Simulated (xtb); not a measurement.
NO₂, doublet, from a rough starting geometry.

Input for xtb:
```
$ xtb mol.xyz --gfn 2 --uhf 1 --opt vtight --json

# file mol.xyz
3

N      0.03832375    -0.01883735     0.27090368
O      0.02167351     1.15251170    -0.17353221
O     -0.02354037    -1.13983671    -0.17110824
```

Q: Give the dipole moment at the level GFN2-xTB (xtb).

A: 0.81 D

Q: Estimate the total energy at the end of the optimisation that GFN2-xTB returns for this input.

A: -10.906102 Ha
